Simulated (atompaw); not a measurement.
## Cm (Z = 96): PAW (atompaw) pseudisation with PBE, scalar-relativistic reference atom.

The input file (atompaw 4.2.0.5):

```
Cm 96
GGA-PBE scalarrelativistic loggrid 2001 logderivrange -7 5 301
7 7 6 5 0 0
7 0 0
7 1 0
6 2 1
5 3 7
0 0 0
c
c
c
c
c
v
v
c
c
c
c
v
v
c
c
c
v
c
v
3
2.55 2.20 2.35 1.90
n
n
y
0.1
n
y
-1.15
n
custom polynom2 7 10 vanderbiltortho sinc
bessel
1.85
1.95
2.00
2.30
2.55
2.55
2.55
1.45
PWSCFOUT
UPFDX 0.0125d0 UPFXMIN -7.d0 UPFZMESH 96.d0
END
```

Command:

```bash
atompaw < Cm.input > Cm.log
```

The program printed (summary file):

```
[... start of the log left out ...]
         rc =    2.5553669194343436
        irc =         1506
   rc_shape =    2.2080076912007858
    rc_vloc =    2.3506860233166540
    rc_core =    1.9078647788419500
   Vloc: truncated form - Vps(r)=A.sin(qr)/r for r<rc
   Projector type: improved polynomial pseudization + Vanderbilt ortho.
   Sinc^2 compensation charge shape zeroed at   2.2080E+00

 Number of basis functions     8
 No.   n  nodes  l      Energy         Cp coeff         Occ
  1    6    5    0   -0.5142558E+01  0.2135565E-01  0.2000000E+01
  2    7    6    0   -0.1168058E+01 -0.1557398E+02  0.0000000E+00
  3    6    4    1   -0.2925381E+01  0.2024090E+01  0.6000000E+01
  4    7    5    1   -0.7733740E+00  0.5396545E+02  0.0000000E+00
  5    6    3    2   -0.1067516E+01 -0.3957907E+02  0.1000000E+01
  6  999    4    2    0.1000000E+00 -0.1311819E+01  0.0000000E+00
  7    5    1    3   -0.1518248E+01 -0.3922785E+01  0.7000000E+01
  8  999    2    3   -0.1150000E+01 -0.5664562E-01  0.0000000E+00

 Eigenvalues of overlap operator (in the basis of projectors):
    1       -2.73759464E-02
    2        1.43271298E-01
    3        1.96783009E-01
    4        6.48751966E-01
    5        1.31777353E+01
    6        2.01802816E+02
    7        8.24883568E+02
    8        8.42042519E+02

The overlap operator has at least one negative eigenvalue!
It might be not positive definite...
Program is stopping.
This probably means that your projectors are too similar
or that your PAW basis is incomplete.
Advice: try to change your input parameters (f.i. : reference energies).
```

The run stopped because the overlap operator built from these waves and projectors is not positive definite.

The run took about 8 s on one core of a shared server CPU.
